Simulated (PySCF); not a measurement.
C₆ coefficients of unlike pairs at UHF

Calculated with PySCF 2.14 from the dipole response of each species, C₆(A,B) = (3/π) ∫ α_A(iu) α_B(iu) du, in atomic units, from isotropic polarisabilities. For ions this is the dispersion term alone; charge-induced terms of lower order in 1/R come first.

```json
{"species": "Ra⁺", "configuration": "[Rn] 7s1 (2S)", "basis": "aug-cc-pVTZ-X2C (10s9p7d4f)", "relativity": "spin-free X2C", "α (bohr³)": "143.7", "C₆ (like pair)": "1761"}
{"species": "S", "configuration": "[Ne] 3s2 3p4 (3P)", "basis": "x2c-TZVPPall with one added diffuse shell each of s, p, d type (6s6p4d1f)", "relativity": "spin-free X2C", "α (bohr³)": "19.03", "C₆ (like pair)": "130.1"}
{"species": "O⁺", "configuration": "[He] 2s2 2p3 (4S)", "basis": "aug-cc-pwCVDZ (5s4p2d)", "relativity": "none", "α (bohr³)": "2.644", "C₆ (like pair)": "5.100"}
{"species": "Al", "configuration": "[Ne] 3s2 3p1 (2P)", "basis": "aug-cc-pV(Q+d)Z (7s6p5d3f2g)", "relativity": "none", "α (bohr³)": "61.29", "C₆ (like pair)": "554.4"}
```

Problem. Estimate C₆ for S with Ra⁺.

Solution. The integral gives 408.9. The combination rule 2 C_A C_B / (C_A α_B/α_A + C_B α_A/α_B) gives 377.0 and the geometric mean 478.7.

No spin-orbit coupling is included.

The other pairs:

```json
{"pair": "Al, O⁺", "C₆": "40.45"}
{"pair": "O⁺, S", "C₆": "24.09"}
{"pair": "Al, Ra⁺", "C₆": "960.8"}
{"pair": "Al, S", "C₆": "246.7"}
{"pair": "O⁺, Ra⁺", "C₆": "67.79"}
```
